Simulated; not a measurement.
Results of a calculation; reference values are marked as such.
Kinetic energies: the exact non-interacting value of the Kohn-Sham orbitals and orbital-free approximations, as 100 (|E| - |E exact|)/|E exact|, negative where the magnitude is too small. Species: Am [Rn] 5f7 7s2; No+ [Rn] 5f14 7s1; Kr [Kr]. Code: a radial shooting solver on a logarithmic mesh with Libxc functionals. Model: non-relativistic Kohn-Sham, exchange-only PBE, spin-polarised, spherical densities, point nucleus. Every spin shell is full or empty, so the densities are truly spherical. Functionals are evaluated on that one density, not self-consistently.

| functional | Am | No+ | Kr |
|---|---|---|---|
| exact (hartree) | 27694.4 | 32787.8 | 2751.65 |
| Thomas-Fermi | -4.35 | -4.26 | -5.87 |
| von Weizsacker | -66.59 | -67.39 | -53.66 |
| TF + vW/9 | -0.64 | -0.63 | -0.72 |
| TF + vW/5 | +2.33 | +2.27 | +3.40 |
| LC94 | +0.04 | +0.04 | +0.04 |
| APBEK | +0.06 | +0.06 | +0.11 |
| revAPBEK | +0.19 | +0.18 | +0.33 |
| Perdew 92 | -0.63 | -0.63 | -0.71 |
| Thakkar | -0.81 | -0.84 | -0.48 |
| Pearson | -0.77 | -0.76 | -1.06 |
| LKT | +14.93 | +14.53 | +21.77 |
| PG1 | +11.62 | +11.30 | +17.20 |
| DePristo-Kress | -0.19 | -0.19 | -0.08 |
| Ernzerhof | -0.45 | -0.45 | -0.38 |

Cost: 3 timed runs behind this took 0.18 to 0.35 s of wall time each, on one thread (processor not recorded).
